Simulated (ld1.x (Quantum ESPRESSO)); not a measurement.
## Pseudopotential generation for Pa (Z = 91): PAW, PBE, scalar-relativistic.

ld1.x (Quantum ESPRESSO) 7.5 input, shortened:

```
&input
   title='Pa', zed=91., rel=1, dft='PBE', iswitch=3,
   config='[Rn] 5f2 6d1 7s1 7p1'
 /
 &inputp
   pseudotype=3, lpaw=.true., tm=.true., lloc=-1, rcloc=0.65,
   nlcc=.true., new_core_ps=.true., rcore=0.35,
   which_augfun='PSQ', rmatch_augfun=0.40
 /
8
6S  1  0   2.00   0.00  2.25  2.35  0.0
7S  2  0   1.00   0.00  2.25  2.35  0.0
6P  2  1   6.00   0.00  2.55  3.45  0.0
7P  3  1   1.00   0.00  2.55  3.45  0.0
6D  3  2   1.00   0.00  3.45  4.35  0.0
6D  3  2   0.00   1.60  3.45  4.35  0.0
5F  4  3   2.00   0.00  0.35  0.40  0.0
5F  4  3   0.00   3.80  0.35  0.40  0.0
 &test
   configts(1)='5f2 6s2 6p6 6d1 7s1 7p1'
 /
```

All-electron outer shells of the reference configuration (PBE, scalar-relativistic, ld1.x):

| shell | level (eV) | outermost node (bohr) | outermost maximum (bohr) |
| --- | --- | --- | --- |
| 5p | -198.25 | 0.41 | 0.71 |
| 5d | -94.44 | 0.43 | 0.82 |
| 6s | -47.03 | 0.80 | 1.39 |
| 6p | -23.74 | 0.91 | 1.65 |
| 7s | -4.97 | 1.79 | 3.50 |
| 5f | -3.66 | 0.45 | 1.11 |
| 6d | -3.39 | 1.10 | 2.43 |
| 7p | -1.79 | 2.25 | 4.96 |

Q: Does this generation succeed?

A: No. ld1.x (Quantum ESPRESSO) 7.5 stopped with "compute_chi: chi too large beyond r_c": the function χ = (ε − T − V_loc)φ does not vanish beyond the cutoff radius. The 5f radius of 0.40 bohr lies inside the outermost node of the all-electron wave at 0.45 bohr.

Timing: the run behind this lasted 0.23 s of wall time on one thread (processor not recorded).
